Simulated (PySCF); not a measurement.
# NMR problem set

Computational details: coordinates at the GFN2-xTB level, shieldings: GIAO PBE0/pcSseg-1, in PySCF 2.14.0 with density-fitted response routines (non-relativistic, isolated molecule, one conformer, equivalent nuclei averaged).

Scale: ¹H and ¹³C vs TMS (reference shieldings calculated alike). Splittings of carbon signals by F and P are missing where no couplings were computed. Where no couplings were computed, multiplicities follow the n + 1 count of equivalent neighbours, and m marks all less simple cases (inequivalent or close neighbours, rings, F or P nearby). Shifts are as computed. Against solution values, carbons near 30 ppm lie about +3 ppm off and those near 130 ppm about +5 ppm. Of 1211 compounds with measured shifts, 218 miss one by over three times the rms of a fit or turn the order of signals round; such compounds aren't used in these exercises.

Problem. C₆H₉FO₂. ¹H NMR (300 MHz, computed): δ 3.52 (s, 3H), 3.26 (m, 1H), 2.02 (m, 1H), 1.29 (s, 3H), 1.00 (m, 1H). ¹³C{¹H} NMR (computed): δ 174.5, 74.4, 61.2, 25.9, 25.7, 20.9. What is it?

Solution. SMILES CO[C@@H]1C[C@]1(C)C(=O)F. The formula gives 2 degrees of unsaturation (1 ring in the answer). 6 carbon signals for 6 carbons: no two carbons are equivalent. Carbon types of the structure: 2 × C, 1 × CH, 1 × CH2, 2 × CH3, which accounts for all hydrogens. δC 174.5: carbonyl carbon. δC 74.4, 25.9, 25.7: three-membered-ring carbon. δC 61.2: methyl carbon bonded to O; the inductive effect lowers its shielding. δH 3.26, 2.02, 1.00: hydrogen on a three-membered-ring carbon.

The shifts were computed for this structure.

Problem. C₆H₈O. ¹H NMR (500 MHz, computed): δ 5.80 (s, 1H), 4.52 (q, 2H), 3.71 (m, 1H), 3.55 (m, 1H), 1.45 (t, 3H). ¹³C{¹H} NMR (computed): δ 158.9, 126.5, 97.0, 73.5, 58.3, 17.5. Give a structure.

Solution. SMILES C=C1C=C1OCC. The formula gives 3 degrees of unsaturation (1 ring in the answer). 6 carbon signals for 6 carbons: no two carbons are equivalent. Carbon types of the structure: 2 × C, 1 × CH, 2 × CH2, 1 × CH3, which accounts for all hydrogens. δC 158.9: alkene carbon bearing oxygen; an sp2 carbon further deshielded by the attached heteroatom. δC 126.5: fully substituted alkene carbon; an sp2 carbon of a C=C bond. δC 97.0: β carbon of an enol-ether or enamine type C=C; the O or N lone pair pushes π density onto this β carbon and shields it. δC 73.5: sp3 CH2 bonded to O; pulled downfield by the heteroatom.

The shifts were computed for this structure.

Cost: of two timed runs behind this (PBE0/pcSseg-1 NMR shielding; inputs of 15 to 18 atoms), the shorter took 21 s of wall time and the longer 47 s, on one thread of Arm Neoverse V2 (where recorded). Some hosts were shared, so the times are rough.
